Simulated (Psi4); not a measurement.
H3B3Cl2N3, charge +1, singlet, at a GFN2-xTB geometry (a state made from the parent by changing its charge); CCSD(T)/STO-3G run with Psi4.

The Psi4 input:
```
memory 2 GB

molecule {
1 1
  Cl   -2.73072671    0.82234927    0.34660235
  B    -1.27096731    0.05406610    0.02701600
  N    -1.29475643   -1.33089952   -0.53880789
  B    -0.05552587   -1.78948111   -0.73099154
  N     1.21020199   -1.39411078   -0.57434133
  B     1.27233114   -0.01011264   -0.00906130
  Cl    2.77744721    0.68335351    0.26846757
  N     0.01900471    0.61248138    0.25019471
  H    -2.19207396   -1.76248352   -0.71168277
  H     2.07935311   -1.87027065   -0.77227399
  H     0.04813061    1.55114757    0.63363382
}

set basis sto-3g

energy('ccsd(t)')
print_variables()
```

The log (banner, timings and long lists left out):

```
   => Loading Basis Set <=

    Name: STO-3G
    Role: ORBITAL
    Keyword: BASIS

         ---------------------------------------------------------
                                   SCF
               by Justin Turney, Rob Parrish, Andy Simmonett
                          and Daniel G. A. Smith
                              RHF Reference
         ---------------------------------------------------------

  ==> Geometry <==

    Molecular point group: c1
    Full point group: C1

    Geometry (in Angstrom), charge = 1, multiplicity = 1:

       Center              X                  Y                   Z               Mass
    ------------   -----------------  -----------------  -----------------  -----------------
         CL          -2.731094838936     0.810485231552     0.341755967192    34.968852682000
         B           -1.271335438936     0.042202061552     0.022169617192    11.009305360000
         N           -1.295124558936    -1.342763558448    -0.543654272808    14.003074004430
         B           -0.055893998936    -1.801345148448    -0.735837922808    11.009305360000
         N            1.209833861064    -1.405974818448    -0.579187712808    14.003074004430
         B            1.271963011064    -0.021976678448    -0.013907682808    11.009305360000
         CL           2.777079081064     0.671489471552     0.263621187192    34.968852682000
         N            0.018636581064     0.600617341552     0.245348327192    14.003074004430
         H           -2.192442088936    -1.774347558448    -0.716529152808     1.007825032230
         H            2.078984981064    -1.882134688448    -0.777120372808     1.007825032230
         H            0.047762481064     1.539283531552     0.628787437192     1.007825032230

  Running in c1 symmetry.

  Rotational constants: A =      0.10223  B =      0.02720  C =      0.02148 [cm^-1]
  Rotational constants: A =   3064.73840  B =    815.48329  C =    644.09798 [MHz]
  Nuclear repulsion =  434.605233807727757

  Charge       = 1
  Multiplicity = 1
  Electrons    = 72
  Nalpha       = 36
  Nbeta        = 36

  ==> Algorithm <==

  SCF Algorithm Type is PK.
  DIIS enabled.
  MOM disabled.
  Fractional occupation disabled.
  Guess Type is SAD.
  Energy threshold   = 1.00e-08
  Density threshold  = 1.00e-08
  Integral threshold = 1.00e-12

  ==> Primary Basis <==

  Basis Set: STO-3G
    Blend: STO-3G
    Number of shells: 31
    Number of basis functions: 51
    Number of Cartesian functions: 51
[...]
  @RHF Final Energy: -1145.38850839561610
    Total Energy =                      -1145.3885083956160997
[...]

    Largest TIjAb Amplitudes:
     27  27   2   2        -0.0354825660
     31  31   2   2        -0.0344875948
     30  30   1   1        -0.0324369241
     22  22   0   0        -0.0306133360
     30  31   2   1        -0.0280740138
     31  30   1   2        -0.0280740138
     27  31   2   3        -0.0260823009
     31  27   3   2        -0.0260823009
     31  31   3   3        -0.0260705112
     29  29   6   6        -0.0249712959

    SCF energy       (wfn)                    = -1145.388508395616100
    Reference energy (file100)                = -1145.388508395615872

    Opposite-spin MP2 correlation energy      =   -0.224873714717195
    Same-spin MP2 correlation energy          =   -0.064735586431254
    Singles MP2 correlation energy            =   -0.000000000000000
    MP2 correlation energy                    =   -0.289609301148449
      * MP2 total energy                      = -1145.678117696764275

    Opposite-spin CCSD correlation energy     =   -0.274536040220338
    Same-spin CCSD correlation energy         =   -0.061777171007698
    Singles CCSD correlation energy           =    0.000000000000000
    CCSD correlation energy                   =   -0.336313211228035
      * CCSD total energy                     = -1145.724821606843989

            **************************
            *                        *
            *        CCTRIPLES       *
            *                        *
            **************************

    Wave function   =    CCSD_T
    Reference wfn   =      RHF

    Nuclear Rep. energy (wfn)                =  434.605233807727757
    SCF energy          (wfn)                = -1145.388508395616100
    Reference energy    (file100)            = -1145.388508395615872
    CCSD energy         (file100)            =   -0.336313211228035
    Total CCSD energy   (file100)            = -1145.724821606843989

    Number of ijk index combinations:             8436
    Approx. words needed per explicit thread:           13500
    Number of threads for explicit ijk threading:    1

    MKL num_threads set to 1 for explicit threading.

    (T) energy                                =   -0.013453983480376
      * CCSD(T) total energy                  = -1145.738275590324292

  Variable Map:
  ----------------------------------------------------------------------------
[...]
  Array Variable Map:
  ----------------------------------------------------------------------------
[...]
[...]
```
